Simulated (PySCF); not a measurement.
## Finite-field polarisability of Sb⁺ (antimony, charge +1)

[Kr] 4d10 5s2 5p2, high-spin 3P determinant. Calculation: PySCF 2.14, in aug-cc-pVTZ-PP with ECP28MDF (6s5p4d2f, 55 functions); a scalar-relativistic core potential. Frozen: 4s2 4p6 4d10. Energy changes in a uniform field (μhartree):

```
axis  F (au)        HF       MP2      CCSD   CCSD(T)
   x  0.0029  -102.010  -100.936  -100.758  -100.769
   x  0.0058  -408.105  -403.815  -403.101  -403.147
   y  0.0027   -96.695   -95.869   -95.772   -95.803
   y  0.0054  -386.949  -383.648  -383.254  -383.381
```

By symmetry the remaining axis equals y.

Derive α along x at CCSD(T) from the two fields.

With ΔE = −αF²/2 − γF⁴/24, α = −(16 ΔE(F) − ΔE(2F))/(6F²) = 23.96 bohr³.

And the mean polarisability at each level?

The components xx, yy, zz at CCSD(T) are 23.96, 26.28, 26.28, the third axis being equal by symmetry to one of the two computed. Means: HF 25.77, MP2 25.53, CCSD 25.50, CCSD(T) 25.51 bohr³.
